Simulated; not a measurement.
Results of a calculation; reference values are marked as such.
All-electron atom: U37+ in [Kr] 4d10 4f9.

Level of theory: scalar-relativistic Kohn-Sham, exchange-only LDA, spin-polarised, spherical densities, point nucleus; open shells are filled with parallel spins first (spin-orbit coupling, left out, can overturn this in heavy ions) (a radial shooting solver on a logarithmic mesh with Libxc functionals).

Energy parts (eV):
part                   energy
total              -740652.55
kinetic             875343.50
electron-nucleus  -1802888.51
Hartree             197705.81
exchange            -10813.35

Orbitals (lengths in bohr, moments of r in powers of bohr):
orbital  occ.  eigenvalue (eV)      <r^2>      <r>
1s down     1        -117370.1  0.0002615  0.01364
1s up       1        -117370.1  0.0002615  0.01364
2s up       1        -23029.21   0.003907  0.05729
2s down     1        -23028.76   0.003907  0.05728
2p up       3        -19353.58   0.003496  0.05340
2p down     3        -19353.19   0.003495  0.05339
3s up       1        -6790.865    0.02492   0.1475
3s down     1        -6783.479    0.02489   0.1474
3p up       3        -5769.378    0.02668   0.1516
3p down     3        -5761.626    0.02664   0.1515
3d up       5        -4889.921    0.02216   0.1378
3d down     5        -4883.771    0.02211   0.1376
4s up       1        -2628.111     0.1095   0.3118
4s down     1        -2617.595     0.1097   0.3121
4p up       3        -2281.103     0.1250   0.3322
4p down     3        -2271.269     0.1253   0.3326
4d up       5        -1940.824     0.1307   0.3379
4d down     5        -1931.129     0.1312   0.3385
4f up       7        -1595.155     0.1175   0.3203
4f down     2        -1584.117     0.1182   0.3211
5s up       0        -1351.617     0.3675   0.5743
5s down     0        -1346.494     0.3691   0.5755
5p up       0        -1212.840     0.4213   0.6137
5p down     0        -1208.258     0.4233   0.6152

The highest occupied level is 4f down at -1584.1 eV. The density falls to 0.001 e/bohr^3 at r = 1.03 bohr.

Cost: the calculation behind this took 0.35 s (wall time) on one thread (processor not recorded).
